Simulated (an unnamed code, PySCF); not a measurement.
CH8ClFSi3, SMILES [Si@H](F)([SiH3])[Si@H](C)Cl. Atoms are numbered in the order given.

```xyz
14

C      1.8408    -1.3912     0.9986
Si     1.4053    -0.0473    -0.2341
Cl     1.2672     1.7999     0.7657
Si    -0.7741    -0.3101    -1.0609
F     -0.9899    -1.8788    -1.5084
Si    -2.2815     0.2183     0.6687
H      2.8256    -1.2056     1.4549
H      1.0873    -1.4397     1.7998
H      1.8676    -2.3678     0.4876
H      2.4626     0.0852    -1.2753
H     -1.0194     0.5436    -2.2606
H     -1.8255    -0.4264     1.9352
H     -2.3233     1.6963     0.8558
H     -3.6495    -0.2785     0.3388
```
Charge 0, spin multiplicity 1.

Coordinates come from a B3LYP-D3(BJ)/def2-SVP optimisation. The structure was generated by enumeration; whether it is a known compound was not checked. Other conformers were not sampled.

Vertical ionisation energy (IE) and electron affinity (EA) in eV. Rows of orbital energies are one-electron estimates. Where ΔSCF, EOM or ADC give a negative EA the extra electron is unbound and the value depends on the basis.

```csv
level,IE,EA
"−ε(HOMO), −ε(LUMO), B3LYP/def2-TZVP (PySCF)",?,?
"−ε(HOMO), −ε(LUMO), PBE/def2-TZVP (PySCF)",6.62,2.04
"ΔSCF, CAM-B3LYP/def2-SVPD (unnamed code), final states of multiplicity 2 and 2",9.74,-0.42
"ΔSCF, PBE/def2-SVPD (unnamed code), final states of multiplicity 2 and 2",9.21,-0.10
```

**Question.** What belongs in the gaps? (The exact figures need the calculation; the answer reports its results.)

**Answer.** 
- −ε(HOMO), −ε(LUMO), B3LYP/def2-TZVP (PySCF), IE: 7.57
- −ε(HOMO), −ε(LUMO), B3LYP/def2-TZVP (PySCF), EA: 1.34

**Question.** What vertical singlet–triplet gap does ΔSCF give with CAM-B3LYP/def2-SVPD (unnamed code) and with PBE/def2-SVPD (unnamed code)? (Estimate from the structure and the level; the computed values follow.)

**Answer.** 5.05 and 4.34 eV (triplet above singlet where positive).
